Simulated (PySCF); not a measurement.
C6H4NO (charge +1).
Atom-mapped SMILES: `[N:1]#[C:2][c:3]1[cH:4][cH:5][o+:6][cH:7][cH:8]1` (hydrogens: H9 on C4; H10 on C5; H11 on C7; H12 on C8)

A GFN2-xTB structure was refined with PBE0/def2-SVP geometry optimisation, gas phase in PySCF 2.14.0. Its GFN2-xTB values:

| coordinate | GFN2-xTB |
| --- | --- |
| N1≡C2 | 1.143 Å |
| C2–C3 | 1.421 Å |
| C3–C4 | 1.405 Å |
| C4–C5 | 1.377 Å |
| C4–H9 | 1.080 Å |
| C5–O6 | 1.310 Å |
| C5–H10 | 1.084 Å |
| N1–C2–C3 | 180.0° |
| C2–C3–C4 | 120.6° |
| C3–C4–C5 | 117.8° |
| C4–C3–C8 | 118.7° |
| C4–C5–O6 | 122.1° |
| C5–O6–C7 | 121.3° |

How do these coordinates change at the PBE0/def2-SVP level?

```tsv
coordinate	PBE0/def2-SVP (Å or °)	change
N1≡C2	1.159	+0.016
C4–H9	1.092	+0.012
C5–O6	1.319	+0.009
C5–H10	1.093	+0.009
C2–C3	1.426	+0.005
C4–C5	1.373	-0.004
C3–C4	1.408	+0.003
C5–O6–C7	122.6	+1.3
C4–C5–O6	121.2	-0.9
C4–C3–C8	119.2	+0.5
C2–C3–C4	120.4	-0.2
C3–C4–C5	118.0	+0.2
N1–C2–C3	179.9	-0.1
```

The energy falls by 4.0 kJ/mol over 5 energy and gradient evaluations, the largest force component goes from 0.0409 to 4.1e-04 Eh/bohr, and the atoms move by 0.017 Å rms after alignment. The bond that changes most is N1≡C2 (nitrile nitrogen to nitrile carbon), which lengthens by 0.016 Å. Bonds longer at the end by more than 0.005 Å: 7 of 12; shorter: 0. Rotational constants go from 6020, 1534, 1223 to 5924, 1530, 1216 MHz.

The run used 132 basis functions and 35 SCF cycles in all. On an Arm Neoverse V1 with one thread, no GPU, shared host with 32 logical CPUs at a one-minute load of 20, this took 23 s of wall time and 0.59 GiB of memory at its peak.

No frequency check. Geometry: PBE0/def2-SVP; no solvent, vibrations or thermal averaging.
